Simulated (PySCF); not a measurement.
**Removing the step error of a finite difference**

System: C₂H₆BrNSi (SMILES C=C[SiH](N)Br), singlet, geometry from GFN2-xTB, atoms displaced at random by about 0.08 Å a coordinate. Level: PBE/STO-3G, gradient run with PySCF. Sums are taken with unrounded values, so a last digit can differ.

Central differences of the energy along y of atom 11 gave a gradient component of 0.038949 Eh/bohr at step 0.05 and 0.044547 Eh/bohr at step 0.2 (atomic units).

Extrapolate to zero step.

The leading error of a symmetric difference goes as h², so A(h) = A0 + c h². Then c = (0.044547 - (0.038949))/(0.2² - 0.05²) = 0.149 (atomic units) and A0 = 0.038949 - c × 0.05² = 0.038576 Eh/bohr. The analytic value from the same program and level (with grid response) is 0.038577 Eh/bohr: the smaller step missed it by 0.000372, the extrapolation by -0.000001.
